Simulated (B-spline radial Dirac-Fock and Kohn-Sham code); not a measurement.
# Subshell photoionisation cross sections of Bh⁶⁺ against photon energy

System: bohrium as Bh⁶⁺ in the configuration [Rn] 5f14 6d1 (predicted ground configuration).

Method: the independent-particle Dirac-Slater model, thresholds from Dirac-Fock. Computed with a radial atomic solver. Values are in kb; a dash marks an energy below the computed threshold. Values for outer subshells far above threshold carry numerical ripple of a few per cent.

```
hν (eV)    3d3/2    3d5/2     4d3/2     4d5/2     5d3/2
    754        –        –         –         –      90.2
   2700        –        –      89.1       131      21.4
   2840        –        –      82.2       120      19.6
   2880        –        –      80.3       117      19.1
 2984.4        –        –      75.7       110      17.9
   4000        –        –      43.9      61.3      10.1
  10500     20.3     25.2      4.46      5.55      1.03
22162.9     1.93     2.20     0.505     0.577     0.121
 100000  0.00999  0.00926   0.00314   0.00292  0.000785
 124000  0.00462  0.00415   0.00147   0.00133  0.000369
 150000  0.00234  0.00205  0.000755  0.000663  0.000190
```

At 150000 eV the multipoles beyond E1 give 63.2 % of 3d3/2, 65.8 % of 3d5/2, 62.3 % of 4d3/2, 65.1 % of 4d5/2, 62.1 % of 5d3/2.
